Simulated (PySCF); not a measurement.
# Spinor energies of Am⁸¹⁺ (americium, charge +81)

Start: [Ne] 3s2 3p2; 3p1/2 filled at m_j = -1/2, +1/2. Calculated with PySCF 2.14 in an uncontracted even-tempered set (17 s from 34 bohr⁻², ratio 2.4; 15 p from 44 bohr⁻², ratio 2.4; 4 d from 150 bohr⁻², ratio 2.6; 4 f from 220 bohr⁻², ratio 2.6): generalised Hartree-Fock with the X2C-1e Hamiltonian and a Gaussian nucleus; one run each with spin-orbit coupling (SO) switched off, then screened by Boettger's factors.

| spinor shell | electrons | ε, spin-free (eV) | ε, screened SO (eV) | weight of nominal j (screened SO) | rms radius, screened SO (bohr) |
| --- | --- | --- | --- | --- | --- |
| 1s1/2 | 2 | -133767.1 | -133636.7 | 1.000 | 0.0145 |
| 2s1/2 | 2 | -31584.4 | -31533.1 | 1.000 | 0.0582 |
| 2p1/2 | 2 | -27374.9 | -30779.7 | 1.000 | 0.0485 |
| 2p3/2 | 4 | -27374.9 | -26161.9 | 1.000 | 0.0581 |
| 3s1/2 | 2 | -12693.8 | -12675.0 | 1.000 | 0.141 |
| 3p1/2 | 2 | -11525.6 | -12418.2 | 1.000 | 0.133 |

| quantity | spin-free | screened SO |
| --- | --- | --- |
| E (hartree) | -21315.95746 | -21464.79446 |
| M_J | 0 | 0 |
| ⟨J²⟩ | 2.000 | 0.000 |
| ⟨L²⟩ | 2.000 | 1.388 |
| ⟨S²⟩ | 2.000 | 1.388 |

Breit and QED terms are absent; they matter most for the inner s and p1/2 levels.

Densities and radii are taken from the X2C orbitals without a picture-change correction, which distorts them close to the nucleus.

Without spin-orbit coupling the j labels of p, d and f shells carry no meaning; the spin-free column gives the mean over the occupied spinors of each nl shell.

Cost: of two timed runs behind this, the shorter took 2.8 s of wall time and the longer 5 s, on one thread of AMD EPYC 9R45. The hosts were shared with other jobs. Work shared with other runs, such as the integrals, isn't counted.
